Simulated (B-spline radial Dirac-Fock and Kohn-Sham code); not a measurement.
# X-ray lines that fill the L2 vacancy in Fr⁺

System: francium as Fr⁺ in the configuration 1s2 2s2 2p6 3s2 3p6 3d10 4s2 4p6 4d10 4f14 5s2 5p6 5d10 6s2 6p6, inside a Watson sphere of charge -1 and radius 1.8 Å (a model of the Madelung potential; inside it an electron's potential energy is raised by 8.0 eV).

Input of the calculation (task.json; shells as n, l, electrons):

```json
{"items": [{
  "Z": 87,
  "q": 1,
  "cfg": [[1, 0, 2], [2, 0, 2], [2, 1, 6], [3, 0, 2], [3, 1, 6], [3, 2, 10], [4, 0, 2], [4, 1, 6], [4, 2, 10], [4, 3, 14], [5, 0, 2], [5, 1, 6], [5, 2, 10], [6, 0, 2], [6, 1, 6]],
  "A": 223,
  "rrms": 5.6951,
  "watson": [-1, 1.8],
  "do": ["binding", "quiet", "decay"],
  "holes": ["K", "L1", "L2", "L3", "M1", "M2", "M3", "M4", "M5", "N1", "N2", "N3", "N4", "N5", "N6", "N7"]
}]}
```

Command: `python xray_run.py task.json out`

The computed values come from an atomic code on a B-spline grid: independent-particle radiative and Coulomb Auger rates from relativistic LDA hole-state orbitals, with Dirac-Fock energies.

```tsv
line	multipole	energy (eV)	width (meV)	share (%)
L2-M1	E1	13246.0	66.4	2.08
L2-M3	E2	14237.0	3.07	0.0962
L2-M4	E1	14768.7	2480	77.6
L2-N1	E1	16743.9	17.7	0.555
L2-N3	E2	17059.2	0.889	0.0279
L2-N4	E1	17297.3	530	16.6
L2-N6	E2	17641.9	2.81	0.0880
L2-O1	E1	17663.7	4.29	0.134
L2-O4	E1	17839.4	89.3	2.80
L2-P1	E1	17872.2	0.789	0.0247
```

The listed lines hold 100.0 % of the radiative rate. The radiative width is 3.19 eV in the length form and 3.27 eV in the velocity form; the two differ because the transition energies are not eigenvalue differences of the potential that gave the orbitals.
